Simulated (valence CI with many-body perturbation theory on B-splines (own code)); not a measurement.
# Ds71+: one-electron terms

Computed by relativistic CI+MBPT: three valence electrons over a frozen Dirac-Fock core [Kr], radial functions for each j: 9 s, 9 p, 10 d, 8 f, 5 g, 3 h, 1 i, with the one-electron correlation potential Σ1, the two-electron term Σ2, the three-electron term Σ3, Breit, model QED; selected CI, second order for the rest (own B-spline code, finite nucleus).

No measured spectrum was set against this ion. As an estimate, large intervals hold to a few tenths of a per cent, small ones and those within an open d or f shell to about a per cent. The list stops below the first excitations out of the core. Only levels of the ground parity were solved; by the run's estimate the other parity begins above the list, which can be wrong where configurations are misplaced.

These are the spectroscopic orbitals of the CI (the correlating ones are not listed), shaped by the core and the other valence electrons. h is the expectation value of the core's Dirac-Fock operator, without the valence repulsion; Σ1 is computed up to l = 3 at one energy for each symmetry, that of its lowest orbital but kept below the first core excitation, so for empty shells it is not the orbital's own correlation shift; Breit and QED include the response of the core.

```tsv
Orbital	h (hartree)	Σ1 (cm⁻¹)	Breit (cm⁻¹)	QED (cm⁻¹)	⟨r⟩ (bohr)
5s1/2	-149.1	-14544	35153	24546	0.3785
6s1/2	-97.882	-5862	18288	13152	0.5759
7s1/2	-69.214	-3090	10580	7827	0.8153
5p1/2	-145.18	-15674	53460	5313	0.3761
6p1/2	-95.742	-6510	28505	2890	0.5762
7p1/2	-67.921	-3471	16367	1734	0.8182
5p3/2	-131.26	-11044	23113	5606	0.4185
6p3/2	-88.206	-4946	12794	3142	0.6270
7p3/2	-63.377	-2737	9162	1921	0.8782
4d3/2	-205.88	-27322	48662	-2479	0.2344
5d3/2	-125.56	-13787	22158	-824	0.4089
6d3/2	-85.064	-6471	12243	-413	0.6235
4d5/2	-200.3	-24915	31082	-18.0	0.2424
5d5/2	-122.94	-13262	14462	258	0.4186
6d5/2	-83.61	-6144	8100	179	0.6352
4f5/2	-187.36	-51127	20271	-3350	0.2156
5f5/2	-117.21	-13699	9045	-1335	0.3976
4f7/2	-185.57	-40605	9035	-2070	0.2192
5f7/2	-116.33	-12482	4086	-744	0.4015
5g7/2	-112.02		797	-710	0.3633
5g9/2	-111.65		-712	-429	0.3654
```

Among the shells of the start configuration 4d3, Σ1 is largest in size for 4d3/2, where it is 0.060 % of h.

Lowest root of each symmetry, sizes in configuration state functions:

```json
{"J": "1/2", "Parity": "even", "Roots": "2", "Reference": "37", "Variational": "3354", "Second order": "5117", "Change by selected CI (cm⁻¹)": "-3542", "Change by second order (cm⁻¹)": "-2"}
{"J": "3/2", "Parity": "even", "Roots": "3", "Reference": "66", "Variational": "5520", "Second order": "9885", "Change by selected CI (cm⁻¹)": "-3923", "Change by second order (cm⁻¹)": "-1"}
{"J": "5/2", "Parity": "even", "Roots": "3", "Reference": "80", "Variational": "6607", "Second order": "13046", "Change by selected CI (cm⁻¹)": "-2777", "Change by second order (cm⁻¹)": "-2"}
{"J": "7/2", "Parity": "even", "Roots": "2", "Reference": "77", "Variational": "6661", "Second order": "14081", "Change by selected CI (cm⁻¹)": "-3399", "Change by second order (cm⁻¹)": "-4"}
{"J": "9/2", "Parity": "even", "Roots": "2", "Reference": "66", "Variational": "6410", "Second order": "12755", "Change by selected CI (cm⁻¹)": "-3324", "Change by second order (cm⁻¹)": "-2"}
```

Time and hardware: the calculation behind this needed 55 s of wall time on one thread of Arm Neoverse V1. The host was shared, so the time is rough.
